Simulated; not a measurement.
Th V, configuration [Rn] (the NIST ground configuration). Calculated with a radial shooting solver on a logarithmic mesh with Libxc functionals: Dirac Kohn-Sham, PBE, spin-unpolarised, spherical densities, finite nucleus; Fermi nuclear charge, rms radius 5.7848 fm. Some entries of the table are withheld. Estimate them.

| orbital | occ. | eigenvalue (eV) | <r^2> (bohr^2) |
|---|---|---|---|
| 1s1/2 | 2 | -109697.7 | (1) |
| 2s1/2 | 2 | -20348.69 | 0.004121 |
| 2p1/2 | 2 | -19626.69 | 0.002849 |
| 2p3/2 | 4 | -16194.14 | 0.004017 |
| 3s1/2 | 2 | -5124.115 | 0.02664 |
| 3p1/2 | 2 | -4792.053 | 0.02397 |
| 3p3/2 | 4 | -4005.911 | 0.03013 |
| 3d3/2 | 4 | -3469.048 | 0.02268 |
| 3d5/2 | 6 | -3307.688 | 0.02432 |
| 4s1/2 | 2 | -1312.932 | (2) |
| 4p1/2 | 2 | (3) | 0.1243 |
| 4p3/2 | 4 | (4) | 0.1524 |
| 4d3/2 | 4 | -720.0565 | 0.1530 |
| 4d5/2 | 6 | -682.5693 | 0.1621 |
| 4f5/2 | 6 | -366.6012 | 0.1588 |
| 4f7/2 | 8 | -357.0435 | 0.1635 |
| 5s1/2 | 2 | -314.7780 | 0.5450 |
| 5p1/2 | 2 | -257.7974 | 0.5960 |
| 5p3/2 | 4 | -211.3503 | 0.7314 |
| 5d3/2 | 4 | -127.5926 | 0.9452 |
| 5d5/2 | 6 | -120.7400 | 1.004 |
| 6s1/2 | 2 | -77.9990 | 2.572 |
| 6p1/2 | 2 | -61.1779 | 3.140 |
| 6p3/2 | 4 | -52.7658 | 3.874 |

Answer. 
(1) 1s1/2 <r^2> (bohr^2): 0.0002787
(2) 4s1/2 <r^2> (bohr^2): 0.1243
(3) 4p1/2 eigenvalue (eV): -1163.585
(4) 4p3/2 eigenvalue (eV): -960.9782

Time and hardware: the run behind this took 0.23 s (wall time) on one thread (processor not recorded).
